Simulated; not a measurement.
The numbers below are computed, except where a source is named.
Successive ionisation energies (eV) of one element, from differences of total energies of ions in their ground configurations, starting at charge 0: 8.207, 15.732, 27.576, 37.308, 59.612, 71.531, 108.85, 127.70, 147.18, 167.26, 187.89. Level of theory: Dirac Kohn-Sham, PBE, spin-unpolarised, spherical densities, finite nucleus; open shells fill j = l - 1/2 first; Fermi nuclear charge, rms radius 5.5628 fm (a radial shooting solver on a logarithmic mesh with Libxc functionals). Which element is it?

Answer. Polonium (Z = 84). The first species listed is Po in [Hg] 6p4, the last Po10+ in [Xe] 4f14 5d6.

Cost: 12 timed runs behind this needed 0.12 to 2.4 s of wall time each (median 0.13 s), on one thread (processor not recorded).
